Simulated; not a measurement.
The dubnium ion Db4+, 101 electrons, occupied as [Rn] 5f14 6d1.

Calculated with a radial shooting solver on a logarithmic mesh with Libxc functionals: Dirac Kohn-Sham, LDA (Slater exchange, Perdew-Wang correlation), spin-unpolarised, spherical densities, point nucleus; open shells fill j = l - 1/2 first.

Energy parts (eV):
| part | energy |
|---|---|
| total | -1082214.14 |
| kinetic | 1465333.99 |
| electron-nucleus | -2921279.68 |
| Hartree | 389997.89 |
| exchange-correlation | -16266.34 |

Orbitals (lengths in bohr, moments of r in powers of bohr; r(max) is where P^2 peaks; r(90%) holds 90 % of the orbital's charge):
| orbital | occ. | eigenvalue (eV) | r(90%) | <r^4> | r(max) |
|---|---|---|---|---|---|
| 1s1/2 | 2 | -161737.6 | 0.0208 | 9.221e-08 | 0.006171 |
| 2s1/2 | 2 | -31899.66 | 0.0727 | 0.00001160 | 0.03897 |
| 2p1/2 | 2 | -30861.10 | 0.0621 | 6.337e-06 | 0.02652 |
| 2p3/2 | 4 | -23275.68 | 0.0784 | 0.00001577 | 0.03736 |
| 3s1/2 | 2 | -8406.549 | 0.177 | 0.0004147 | 0.1113 |
| 3p1/2 | 2 | -7940.480 | 0.169 | 0.0003432 | 0.1021 |
| 3p3/2 | 4 | -6132.986 | 0.199 | 0.0006633 | 0.1233 |
| 3d3/2 | 4 | -5446.341 | 0.177 | 0.0004051 | 0.09369 |
| 3d5/2 | 6 | -5114.632 | 0.185 | 0.0004825 | 0.09904 |
| 4s1/2 | 2 | -2332.404 | 0.368 | 0.007947 | 0.2465 |
| 4p1/2 | 2 | -2115.989 | 0.367 | 0.007841 | 0.2416 |
| 4p3/2 | 4 | -1614.418 | 0.424 | 0.01395 | 0.2811 |
| 4d3/2 | 4 | -1287.565 | 0.423 | 0.01359 | 0.2673 |
| 4d5/2 | 6 | -1201.730 | 0.438 | 0.01572 | 0.2779 |
| 4f5/2 | 6 | -770.8231 | 0.426 | 0.01375 | 0.2294 |
| 4f7/2 | 8 | -746.3038 | 0.433 | 0.01472 | 0.2339 |
| 5s1/2 | 2 | -589.7426 | 0.725 | 0.1226 | 0.4962 |
| 5p1/2 | 2 | -498.0979 | 0.750 | 0.1390 | 0.5044 |
| 5p3/2 | 4 | -361.6797 | 0.869 | 0.2512 | 0.5815 |
| 5d3/2 | 4 | -231.4149 | 0.956 | 0.3639 | 0.6088 |
| 5d5/2 | 6 | -211.6315 | 0.996 | 0.4296 | 0.6321 |
| 6s1/2 | 2 | -123.4760 | 1.57 | 2.653 | 1.021 |
| 6p1/2 | 2 | -94.3911 | 1.73 | 3.910 | 1.093 |
| 6p3/2 | 4 | -70.8623 | 2.08 | 8.108 | 1.302 |
| 5f5/2 | 6 | -64.4944 | 1.37 | 1.585 | 0.7162 |
| 5f7/2 | 8 | -61.1294 | 1.41 | 1.793 | 0.7314 |
| 6d3/2 | 1 | -39.3965 | 2.79 | 25.72 | 1.638 |
| 6d5/2 | 0 | -37.4958 | 2.91 | 30.53 | 1.719 |

The highest occupied level is 6d3/2 at -39.397 eV. The density falls to 0.001 e/bohr^3 at r = 3.24 bohr. Summed over all electrons, <r^2> = 44.31 bohr^2, which gives a Langevin (diamagnetic) susceptibility term of -35.1 x 10^-6 cm^3/mol.

Timing: the calculation behind this needed 0.23 s on one thread (processor not recorded).
